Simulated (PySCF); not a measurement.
## Predicted spectroscopic data

- shieldings: GIAO PBE0/pcSseg-1
- structure optimised with GFN2-xTB
- code: PySCF 2.14
- averaged over atoms made equivalent by symmetry, fast rotation or ring inversion, one conformer, non-relativistic Hamiltonian, no solvent model

References, each an isolated molecule treated in the same way: 1H (σref 31.72) and 13C (σref 186.93) against TMS. Splittings of carbon signals by F and P are missing where no couplings were computed. Where no couplings were computed, multiplicities follow the n + 1 count of equivalent neighbours, and m marks all less simple cases (inequivalent or close neighbours, rings, F or P nearby). Shifts are as computed. Against solution values, carbons near 30 ppm lie about +3 ppm off and those near 130 ppm about +5 ppm. Of 1211 compounds with measured shifts, 218 miss one by over three times the rms of a fit or turn the order of signals round; such compounds aren't used in these exercises. OH and NH positions are gas-phase values without hydrogen bonding to other molecules.

Compound 1 (C5H12O2P2). 1H NMR (400 MHz, computed): δ 4.39 (m, 2H), 4.19 (m, 2H), 2.94 (m, 2H), 1.64 (m, 2H), 1.33 (m, 2H), 1.20 (m, 2H). 13C{1H} NMR (computed): δ 68.0 (CH2), 34.0 (CH2), 20.5 (CH2). Structure: `P1(=O)(CP)CCOCC1`.

Compound 2 (C2H6F3NSi). 1H NMR (400 MHz, computed): δ 4.86 (m, 2H), 2.91 (s, 3H), -0.17 (br s, 1H). 13C{1H} NMR (computed): δ 139.1, 31.8. Structure: SMILES CN[SiH2]C(F)(F)F.

Time and hardware: of two timed runs behind this (PBE0/pcSseg-1 NMR shielding; inputs of 13 to 21 atoms), the shorter needed 13 s of wall time and the longer 2.9 min, on one thread (processor not recorded).
